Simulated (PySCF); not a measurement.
The dipole of ZrCpCl3, `[Cl][Zr+]1234([Cl])([Cl])<-[cH]5[cH]->1[cH]->2[cH-]->3[cH]->45` from its density and from atomic charges.

Coordinates (PBE0-D3(BJ)/def2-SVP, Å) and charges (e) from the PBE0/pcSseg-1 (def2-TZVP on Zr) density (PySCF):

| atom | x | y | z | Mulliken | ESP-fitted |
| --- | --- | --- | --- | --- | --- |
| Zr1 | 0.076 | 0.000 | -1.350 | +0.7698 | +0.5811 |
| C2 | -1.248 | -0.091 | 0.752 | -0.1225 | -0.2180 |
| C3 | -0.502 | 1.114 | 0.808 | -0.0917 | -0.0622 |
| C4 | 0.869 | 0.774 | 0.884 | -0.1133 | -0.1674 |
| C5 | 0.972 | -0.641 | 0.891 | -0.1045 | -0.1452 |
| C6 | -0.335 | -1.175 | 0.814 | -0.0964 | -0.0760 |
| H7 | -2.331 | -0.171 | 0.662 | +0.1394 | +0.1817 |
| H8 | -0.911 | 2.122 | 0.767 | +0.1410 | +0.1422 |
| H9 | 1.704 | 1.474 | 0.912 | +0.1401 | +0.1674 |
| H10 | 1.898 | -1.213 | 0.928 | +0.1403 | +0.1626 |
| H11 | -0.597 | -2.231 | 0.781 | +0.1408 | +0.1450 |
| Cl12 | 2.300 | -0.003 | -2.121 | -0.3154 | -0.2372 |
| Cl13 | -0.959 | 1.865 | -2.344 | -0.3138 | -0.2368 |
| Cl14 | -0.957 | -1.867 | -2.342 | -0.3138 | -0.2372 |

Q: Compute μ = Σ q r for each scheme (1 e·Å = 4.803 D) and compare with the dipole of the full density.

A: The full density gives (-0.24, 0.00, 4.37) D, 4.38 D in size; dipole vectors point from the negative to the positive end.

```json
{"scheme": "Mulliken", "μx": "-0.32", "μy": "0.00", "μz": "5.91", "size (D)": "5.92", "share of the full size (%)": "135", "angle to the full dipole (°)": "0"}
{"scheme": "ESP-fitted", "μx": "-0.25", "μy": "0.01", "μz": "4.43", "size (D)": "4.43", "share of the full size (%)": "101", "angle to the full dipole (°)": "0"}
```

Q: Which set comes closest?

A: Length of the difference vector: ESP-fitted 0.06 D, Mulliken 1.54 D. Closest: ESP-fitted. ESP charges are fitted to the potential around the molecule, whose slowest-falling term is the dipole's. 

Q: With the origin at the mean of the coordinates, (-0.001, -0.003, 0.003) Å, which are the largest single terms, by size, of the Mulliken dipole along the direction of the full one?

A: Zr1 -5.01, Cl13 +3.45, Cl14 +3.45, Cl12 +3.40, H10 +0.55 D; all 14 atoms together +5.92 D. The single terms depend on the origin, their sum doesn't.

Q: Give the size of the full dipole in other units.

A: 4.38 D = 1.722 au = 0.911 e·Å = 14.60 × 10⁻³⁰ C·m.

Isolated species at its PBE0-D3(BJ)/def2-SVP geometry, gas phase. Atoms past krypton carry effective core potentials; spin–orbit coupling is left out.

These values come from a run that also computed NMR shieldings. The run took 49 s wall (grids of density and orbitals included) on one thread of an Arm Neoverse V2, shared host, and the process peaked at 1.3 GiB of memory.
